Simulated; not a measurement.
Program: an electronic-structure code.

Input:

```yaml
crystal:
  periodic: [false, false, false]
  atoms:
    - { symbol: S, position_ang: [-2.327173, 0.686827, -0.683966] }
    - { symbol: Si, position_ang: [-0.266601, 1.147345, -0.177584] }
    - { symbol: Sn, position_ang: [0.957461, -1.002064, 0.58423] }
    - { symbol: H, position_ang: [-2.017783, -0.251732, -1.609754] }
    - { symbol: H, position_ang: [0.45056, 1.798359, -1.314949] }
    - { symbol: H, position_ang: [-0.374663, 2.130741, 0.936135] }
    - { symbol: H, position_ang: [0.820456, -2.189017, -0.657232] }
    - { symbol: H, position_ang: [2.629833, -0.740575, 0.901558] }
    - { symbol: H, position_ang: [0.216508, -1.626183, 2.004361] }
magnetization:
  spin_polarized: true
  initial_magnetization: 1
basis:
  gaussian: { orbitals: def2-SVP }
hamiltonian:
  xc: b3lyp
  dispersion: d4
neb:
  order_check: false
  images: 7
  f_tol: 0.03
  max_iterations: 8
  max_displacement: 0.5
  optimiser: fire
  final_atoms:
    - { symbol: S, position_ang: [-1.68541383, 0.7978592, -0.79597444] }
    - { symbol: Si, position_ang: [0.68375732, 1.47397913, -0.22691638] }
    - { symbol: Sn, position_ang: [1.02098544, -0.99782623, 0.69962773] }
    - { symbol: H, position_ang: [-1.42157755, -0.09300486, -1.78297485] }
    - { symbol: H, position_ang: [-2.02487589, 1.76874689, -1.68321453] }
    - { symbol: H, position_ang: [0.08705375, 1.92788851, 1.10869895] }
    - { symbol: H, position_ang: [0.84780853, -2.15393828, -0.58816513] }
    - { symbol: H, position_ang: [2.62520737, -1.20681578, 1.30646969] }
    - { symbol: H, position_ang: [-0.04434714, -1.56318757, 1.94524798] }
  initial_path:
    images:
      - { positions_ang: [[-2.327173, 0.686827, -0.683966], [-0.266601, 1.147345, -0.177584], [0.957461, -1.002064, 0.58423], [-2.017783, -0.251732, -1.609754], [0.45056, 1.798359, -1.314949], [-0.374663, 2.130741, 0.936135], [0.820456, -2.189017, -0.657232], [2.629833, -0.740575, 0.901558], [0.216508, -1.626183, 2.004361]] }
      - { positions_ang: [[-2.23884924, 0.70659436, -0.70933502], [-0.19055666, 1.12907317, -0.19697281], [0.94836401, -1.02489159, 0.58883533], [-1.91782274, -0.23716625, -1.6388539], [0.09343489, 1.86034046, -1.27071805], [-0.24433641, 2.12875681, 0.89896342], [0.825041, -2.22233458, -0.64784175], [2.64136071, -0.77515865, 0.93853267], [0.17196243, -1.61151273, 2.02018911]] }
      - { positions_ang: [[-2.15052547, 0.72636172, -0.73470404], [-0.11451231, 1.11080134, -0.21636162], [0.93926702, -1.04771918, 0.59344066], [-1.81786247, -0.22260049, -1.66795381], [-0.26369022, 1.92232191, -1.22648709], [-0.11400982, 2.12677263, 0.86179184], [0.82962599, -2.25565216, -0.6384515], [2.65288842, -0.8097423, 0.97550733], [0.12741687, -1.59684247, 2.03601723]] }
      - { positions_ang: [[-2.06220171, 0.74612907, -0.76007307], [-0.03846797, 1.09252951, -0.23575042], [0.93017003, -1.07054677, 0.59804599], [-1.71790221, -0.20803474, -1.69705371], [-0.62081533, 1.98430337, -1.18225614], [0.01631677, 2.12478844, 0.82462026], [0.83421099, -2.28896974, -0.62906125], [2.66441613, -0.84432594, 1.012482], [0.0828713, -1.5821722, 2.05184534]] }
      - { positions_ang: [[-1.97387794, 0.76589643, -0.78544209], [0.03757637, 1.07425768, -0.25513923], [0.92107304, -1.09337436, 0.60265132], [-1.61794194, -0.19346899, -1.72615362], [-0.97794045, 2.04628483, -1.13802519], [0.14664336, 2.12280426, 0.78744868], [0.83879598, -2.32228732, -0.61967101], [2.67594384, -0.87890959, 1.04945667], [0.03832573, -1.56750193, 2.06767346]] }
      - { positions_ang: [[-1.90176192, 0.77388712, -0.78807518], [0.19912161, 1.17418804, -0.24808352], [0.94605114, -1.06948733, 0.62689542], [-1.56885085, -0.16835296, -1.74035893], [-1.23967431, 1.97690034, -1.27432252], [0.13174596, 2.07407532, 0.86776125], [0.84104912, -2.28020006, -0.61179454], [2.66325972, -0.96088614, 1.11370992], [0.01765752, -1.56642334, 2.03706709]] }
      - { positions_ang: [[-1.82964589, 0.78187781, -0.79070827], [0.36066685, 1.2741184, -0.24102781], [0.97102924, -1.0456003, 0.65113952], [-1.51975975, -0.14323692, -1.75456424], [-1.50140817, 1.90751586, -1.41061986], [0.11684856, 2.02534638, 0.94807382], [0.84330226, -2.2381128, -0.60391807], [2.6505756, -1.04286269, 1.17796318], [-0.0030107, -1.56534475, 2.00646072]] }
      - { positions_ang: [[-1.75752986, 0.78986851, -0.79334136], [0.52221209, 1.37404877, -0.23397209], [0.99600734, -1.02171326, 0.67538362], [-1.47066865, -0.11812089, -1.76876955], [-1.76314203, 1.83813138, -1.54691719], [0.10195116, 1.97661745, 1.02838638], [0.84555539, -2.19602554, -0.5960416], [2.63789149, -1.12483923, 1.24221643], [-0.02367892, -1.56426616, 1.97585435]] }
      - { positions_ang: [[-1.68541383, 0.7978592, -0.79597444], [0.68375732, 1.47397913, -0.22691638], [1.02098544, -0.99782623, 0.69962773], [-1.42157755, -0.09300486, -1.78297485], [-2.02487589, 1.76874689, -1.68321453], [0.08705375, 1.92788851, 1.10869895], [0.84780853, -2.15393828, -0.58816513], [2.62520737, -1.20681578, 1.30646969], [-0.04434714, -1.56318757, 1.94524798]] }
```

Launched with:

```bash
$ dft run input.yaml --threads 2 --pin off --max-ram 3072MiB --backend cpu --events-out ev --progress --plain --runs-dir out
```

Task: Does this input run?

Result: The program refused the input.

```
Error: a molecule whose nuclei and cores have a total charge of 58 cannot have a net charge of 0 together with 1 unpaired electrons
```

The B3LYP-D4/def2-SVP path search behind this (9 atoms in its input) lasted 0.04 s of wall time on 2 threads of Arm Neoverse V2. The host was shared with other jobs. The program was a development build.
